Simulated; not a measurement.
Reactions of `F[SiH2][CH2][SnH2][F]`.

Gas-phase electronic energies from the program, PBE0-D4/def2-TZVP geometries. CBS: MP2 limit from def2 TZ/QZ plus the TZ coupled-cluster correction, frozen cores. This one scheme is used for every species. Functionals use def2-TZVPP. def2 core potentials past Kr. For Sn outer-core shells are correlated without core-valence functions, which leaves a few kJ/mol of doubt a bond. Each species was taken in one conformer, which may not be the lowest.

```json
{"reaction": "`F[SiH2][CH2][SnH2][F]` → `[CH3][Sn]([F])([F])[SiH3]`", "PBE0-D4 (kJ/mol)": "31", "ωB97X-V (kJ/mol)": "38", "r2SCAN-D4 (kJ/mol)": "33", "CCSD(T)/CBS(def2) (kJ/mol)": "39"}
{"reaction": "`F[SiH2][CH2][SnH2][F]` + `C=C(N)S` → `C=[C](N)[SnH2][F]` + `F[SiH2]CS`", "PBE0-D4 (kJ/mol)": "29", "ωB97X-V (kJ/mol)": "28", "r2SCAN-D4 (kJ/mol)": "32", "CCSD(T)/CBS(def2) (kJ/mol)": "31"}
{"reaction": "`F[SiH2][CH2][SnH2][F]` → `[CH3][SnH2][F]` + `F[SiH]`", "PBE0-D4 (kJ/mol)": "225", "ωB97X-V (kJ/mol)": "225", "r2SCAN-D4 (kJ/mol)": "235", "CCSD(T)/CBS(def2) (kJ/mol)": "220"}
{"reaction": "`F[SiH2][CH2][SnH2][F]` + `FC[SiH2]F` → `FC[SiH2][SiH2]F` + `F[CH2][SnH2][F]`", "PBE0-D4 (kJ/mol)": "254", "ωB97X-V (kJ/mol)": "263", "r2SCAN-D4 (kJ/mol)": "266", "CCSD(T)/CBS(def2) (kJ/mol)": "282"}
{"reaction": "`F[SiH2][CH2][SnH2][F]` → `F[CH2][SnH2][F]` + `[SiH2]`", "PBE0-D4 (kJ/mol)": "499", "ωB97X-V (kJ/mol)": "500", "r2SCAN-D4 (kJ/mol)": "515", "CCSD(T)/CBS(def2) (kJ/mol)": "506"}
{"reaction": "`F[SiH2][CH2][SnH2][F]` + `CS[SiH3]` → `F[SiH2]S[SiH3]` + `C[CH2][SnH2][F]`", "PBE0-D4 (kJ/mol)": "-61", "ωB97X-V (kJ/mol)": "-57", "r2SCAN-D4 (kJ/mol)": "-59", "CCSD(T)/CBS(def2) (kJ/mol)": "-58"}
{"reaction": "`F[SiH2][CH2][SnH2][F]` → `FC[SiH2][SnH2][F]`", "PBE0-D4 (kJ/mol)": "209", "ωB97X-V (kJ/mol)": "219", "r2SCAN-D4 (kJ/mol)": "220", "CCSD(T)/CBS(def2) (kJ/mol)": "235"}
{"reaction": "`F[SiH2][CH2][SnH2][F]` + CH₄ → `[CH3][SnH2][F]` + `C[SiH2]F`", "PBE0-D4 (kJ/mol)": "12", "ωB97X-V (kJ/mol)": "12", "r2SCAN-D4 (kJ/mol)": "13", "CCSD(T)/CBS(def2) (kJ/mol)": "15"}
{"reaction": "`F[SiH2][CH2][SnH2][F]` → `C[Si](F)(F)[SnH3]`", "PBE0-D4 (kJ/mol)": "-127", "ωB97X-V (kJ/mol)": "-115", "r2SCAN-D4 (kJ/mol)": "-123", "CCSD(T)/CBS(def2) (kJ/mol)": "-112"}
{"reaction": "`F[SiH2][CH2][SnH2][F]` + `[SiH3]N[SiH3]` → `F[SiH2]N([SiH3])[SiH3]` + `[CH3][SnH2][F]`", "PBE0-D4 (kJ/mol)": "-63", "ωB97X-V (kJ/mol)": "-64", "r2SCAN-D4 (kJ/mol)": "-65", "CCSD(T)/CBS(def2) (kJ/mol)": "-65"}
```

Largest T1 diagnostic: 0.015, for `F[SiH]`.

Wall-clock times of runs on species here (3 to 13 atoms): PBE0-D4/def2-TZVPP single point (20 runs), 0.25 to 7.5 s each on 2 to 4 threads; r2SCAN-D4/def2-TZVPP single point (20 runs), 0.55 to 8.5 s each on 2 to 4 threads; wB97X-V/def2-TZVPP single point (20 runs), 0.7 to 16 s each on 2 to 4 threads; CCSD(T)/def2-TZVPP single point (20 runs), 0.35 s to 13 min each on 2 to 4 threads, plus one NVIDIA H100 GPU for 7 of the runs; PBE0-D4/def2-TZVP relaxation (20 runs), 0.85 s to 2.8 min each on 2 to 4 threads, plus one NVIDIA H100 GPU for 4 of the runs; PBE0-D4/def2-TZVP vibrational analysis (15 runs), 0.9 s to 8.5 min each on 2 to 4 threads. They ran on various AMD EPYC, Arm Neoverse and Intel Xeon processors (where recorded). Some hosts and some GPUs were shared with other jobs. The program was a development build.
